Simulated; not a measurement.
Input file:

```yaml
crystal:
  periodic: [false, false, false]
  atoms:
    - { symbol: Ga, position_ang: [0.0, 0.0, 0.0] }
    - { symbol: "N", position_ang: [0.0, 0.0, 2.28] }
    - { symbol: H, position_ang: [-0.877, -0.2713, 2.81] }
    - { symbol: H, position_ang: [0.877, 0.2713, 2.81] }
    - { symbol: H, position_ang: [1.3596, 0.0, -0.785] }
    - { symbol: C, position_ang: [-1.7147, 0.0, -0.99] }
    - { symbol: H, position_ang: [-2.2748, -0.9305, -0.7608] }
    - { symbol: H, position_ang: [-2.3188, 0.8797, -0.6846] }
    - { symbol: H, position_ang: [-1.513, 0.0508, -2.0803] }
    - { symbol: H, position_ang: [-0.2339, 1.7591, 0.5897] }
    - { symbol: H, position_ang: [-0.1834, 1.3794, 1.5756] }
basis:
  gaussian: { orbitals: def2-SVP }
hamiltonian:
  xc: pbe0
relax:
  f_tol: 0.15
  max_steps: 25
  restrain:
    - { distance: [0, 9], at: 1.57, k: 30.0 }
    - { distance: [10, 1], at: 1.06, k: 30.0 }
    - { distance: [0, 1], at: 3.13, k: 30.0 }
    - { distance: [10, 9], at: 1.86, k: 30.0 }
```

Run as:

```bash
$ dft run input.yaml --threads 2 --pin off --max-ram 3072MiB --backend cpu --events-out ev --progress --plain --runs-dir out
```

Hardware: 2 threads of Arm Neoverse N1, on a shared host.

Problem. Roughly how long does this run take, and how much memory?

Solution. 36 s, with a peak of 0.21 GiB, for 8 ionic steps.
